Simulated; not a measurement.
Species: C8H7BS, SMILES `B1C=CC=C1c1cccs1` with one electron removed (charge 1, multiplicity 2).

Problem. Give a relaxed geometry from PBE0-D3(BJ)/def2-SVP.

Solution. Several could match; the one computed here: the end point of this relaxation, one of several conformers (outside a Z-matrix the atoms follow the SMILES, hydrogens last).
Bond lengths (Å): B1–C2 1.555, B1–C5 1.613, B1–H11 1.198, C2–C3 1.389, C2–H12 1.091, C3–C4 1.432, C3–H13 1.094, C4–C5 1.412, C4–H14 1.094, C5–C6 1.389, C6–C7 1.420, C6–S10 1.759, C7–C8 1.386, C7–H15 1.091, C8–C9 1.399, C8–H16 1.090, C9–S10 1.690, C9–H17 1.093. Bond angles (°): C2–B1–C5 103.2, C2–B1–H11 130.0, C5–B1–H11 126.9, B1–C2–C3 107.2, B1–C2–H12 130.1, C3–C2–H12 122.7, C2–C3–C4 112.9, C2–C3–H13 125.1, C4–C3–H13 122.0, C3–C4–C5 111.2, C3–C4–H14 123.2, C5–C4–H14 125.7, B1–C5–C4 105.6, B1–C5–C6 127.3, C4–C5–C6 127.2, C5–C6–C7 126.6, C5–C6–S10 123.3, C7–C6–S10 110.1, C6–C7–C8 113.0, C6–C7–H15 122.1, C8–C7–H15 124.9, C7–C8–C9 111.9, C7–C8–H16 125.1, C9–C8–H16 123.0, C8–C9–S10 113.9, C8–C9–H17 126.4, S10–C9–H17 119.7, C6–S10–C9 91.1.
